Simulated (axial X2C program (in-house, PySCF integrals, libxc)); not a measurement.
# HAt: from Re and ωe to a spectrum

A bond curve at the PBE0 level, 2c, was computed with an in-house relativistic program for diatomic molecules (basis At dyall-v3z [12s14p10d5f], H dyall-v3z [6s2p1d] (cores contracted in-house)) for the state Ω = 0 (closed shell). Its fit gives Re = 1.7290 Å, ωe = 2008.9 cm⁻¹, ωexe = 32.7 cm⁻¹ and αe = 1.457e-01 cm⁻¹; the masses are 209.9871 and 1.0078 u. Two-component means X2C with spin–orbit coupling and atomic mean-field Coulomb and Gaunt terms.

(1) Find the reduced mass, Be and the force constant.

(2) Estimate the centrifugal constant by the Kratzer relation.

(3) The dipole moment p changes by 0.96 D/Å at Re. What harmonic infrared intensity follows?

(4) A Morse curve ties αe to the other constants (Pekeris). How well does that hold?

(5) Give B0, the J = 1←0 line in GHz and the most populated J at 300 K (kT = 208.5 cm⁻¹).

One determinant describes the state; a PBE0 search over occupations chose it and may have missed a lower one.

Results:

(1) From the PBE0 values: μ = 1.0030 u. Be = 16.8576/(μ Re²) = 5.622 cm⁻¹. k = 5.8918×10⁻⁷ μ ωe² = 2.38 mdyn/Å.

(2) D = 4Be³/ωe² = 1.76e-04 cm⁻¹.

(3) I = 42.256 × (dp/dR)²/μ = 39 km/mol.

(4) αe(Morse) = 6Be²/ωe × (√(ωexe/Be) − 1) = 1.333e-01 cm⁻¹; the PBE0 curve gives 1.457e-01 cm⁻¹, a ratio of 0.91.

(5) B0 = Be − αe/2 = 5.549 cm⁻¹; 2B0 = 332.7 GHz; J(max) ≈ √(kT/2B0) − 1/2 = 3.8, so J = 4.

Time and hardware: the calculation behind this (2 atoms in its input) took 4 s of wall time on one thread (processor not recorded).
